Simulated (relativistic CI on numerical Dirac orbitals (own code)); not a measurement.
Method of calculation: Dirac-Coulomb-Breit CI, KLI orbitals optimised for each configuration, model QED (radiative potential, 1s self-energy scaled to tabulated hydrogen-like ionisation energies), unscaled Slater integrals (own radial code, finite nucleus).

Configuration list (outside the closed core [Ar] 3d10): 4s²4p⁶4d¹⁰4f¹¹, 4s²4p⁶4d¹⁰4f¹⁰5s, 4s²4p⁶4d⁹4f¹², 4s²4p⁶4d¹⁰4f⁹5s², 4s²4p⁶4d¹⁰4f¹⁰5p, 4s²4p⁶4d⁸4f¹³, 4s²4p⁶4d¹⁰4f⁹5s5p, 4s²4p⁶4d¹⁰4f⁹5p², 4s²4p⁶4d¹⁰4f¹⁰5d, 4s²4p⁵4d¹⁰4f¹², 4s²4p⁶4d⁹4f¹⁰5s², 4s²4p⁶4d⁹4f¹¹5s, 4s4p⁶4d¹⁰4f¹², 4s²4p⁶4d¹⁰4f¹⁰6s, 4s²4p⁴4d¹⁰4f¹³, 4s²4p⁵4d⁹4f¹³, 4p⁶4d¹⁰4f¹³, 4s4p⁶4d⁹4f¹³, 4s4p⁶4d¹⁰4f¹¹5s, 4s4p⁵4d¹⁰4f¹³. Levels of other configurations are missing.

At this charge energies of transitions that change n are usually good to better than 1 %, and those within a shell (Δn = 0) to a few per cent. Terms inside the open d or f shell come out 10 to 20 % too wide with unscaled integrals.

Outline of the computed level scheme of Fr XXXI. Lowest level of each configuration: 4s²4p⁶4d¹⁰4f¹¹ ⁴I°15/2 at 0.000 eV; 4s²4p⁶4d¹⁰4f¹⁰5s ⁶I17/2 at 140.731 eV.

Some strong electric-dipole decays among the lowest 45 levels: 4s²4p⁶4d¹⁰4f¹⁰5s ⁴G11/2 → 4s²4p⁶4d¹⁰4f¹¹ ²H°11/2 (1.8e+05 s⁻¹); 4s²4p⁶4d¹⁰4f¹⁰5s ²G9/2 → 4s²4p⁶4d¹⁰4f¹¹ ²H°11/2 (2.0e+04 s⁻¹).

LS names give the leading component of a level, which can be under half, so a name can repeat, a term be missing and a line seem to break the LS rules.

The calculation behind this took 16 s (wall time) on one thread (processor not recorded).
